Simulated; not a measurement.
Species: the radon ion Rn+. Configuration: [Hg] 6p5 (the NIST ground configuration).

Calculated with a radial shooting solver on a logarithmic mesh with Libxc functionals: Dirac Kohn-Sham, Slater X-alpha with alpha = 0.771, spin-unpolarised, spherical densities, finite nucleus; open shells fill j = l - 1/2 first; Fermi nuclear charge, rms radius 5.6915 fm.

Energy parts (eV):
part                   energy
total              -643640.35
kinetic             762444.83
electron-nucleus  -1638179.92
Hartree             244794.41
exchange            -12699.67

Orbitals (lengths in bohr, moments of r in powers of bohr):
orbital  occ.  eigenvalue (eV)      <r^2>   <1/r>       <r^4>  small-component weight
1s1/2       2        -98436.64  0.0003154   109.2   2.787e-07                1.09e-01
2s1/2       2        -17939.67   0.004694   27.25  0.00003901                2.54e-02
2p1/2       2        -17282.96   0.003272   27.23  0.00002266                2.55e-02
2p3/2       4        -14525.86   0.004444   21.10  0.00003877                2.21e-02
3s1/2       2        -4412.100    0.03035   9.976    0.001396                8.62e-03
3p1/2       2        -4109.738    0.02740   9.896    0.001195                8.58e-03
3p3/2       4        -3485.541    0.03363   8.283    0.001771                7.58e-03
3d3/2       4        -2987.745    0.02545   8.189    0.001141                7.48e-03
3d5/2       6        -2856.744    0.02712   7.842    0.001281                7.22e-03
4s1/2       2        -1060.888     0.1433   4.261     0.02953                3.04e-03
4p1/2       2        -926.7346     0.1440   4.156     0.03057                2.95e-03
4p3/2       4        -769.3462     0.1736   3.597     0.04421                2.56e-03
4d3/2       4        -550.3166     0.1767   3.411     0.04870                2.36e-03
4d5/2       6        -520.9052     0.1865   3.289     0.05416                2.26e-03
4f5/2       6        -234.2674     0.1916   2.989     0.06839                1.91e-03
4f7/2       8        -227.1193     0.1970   2.942     0.07223                1.87e-03
5s1/2       2        -212.1201     0.6579   1.832      0.6146                8.94e-04
5p1/2       2        -163.1002     0.7332   1.717      0.7807                8.06e-04
5p3/2       4        -129.8135     0.8940   1.511       1.165                6.79e-04
5d3/2       4         -59.1231      1.259   1.260       2.510                4.91e-04
5d5/2       6         -54.5888      1.344   1.214       2.871                4.63e-04
6s1/2       2         -30.8771      3.738  0.7161       20.65                1.78e-04
6p1/2       2         -18.9716      5.120  0.6079       40.47                1.29e-04
6p3/2       3         -14.8591      6.594  0.5278       67.48                9.94e-05

The highest occupied level is 6p3/2 at -14.859 eV. The electron density at the nucleus is 3.751e+06 e/bohr^3. For comparison, the ionisation energy in NIST's Atomic Spectra Database is 19.0 eV (theoretical). In exact Kohn-Sham theory the highest level is minus the ionisation energy, but local and semilocal functionals leave it too shallow, through self-interaction and a potential that decays too fast; potentials with the right tail come closer.

Beside tabulated values, note that spin-unpolarised runs miss the spin-polarisation part of the exchange energy of open shells.

The calculation behind this took 0.13 s of wall time on one thread (processor not recorded).
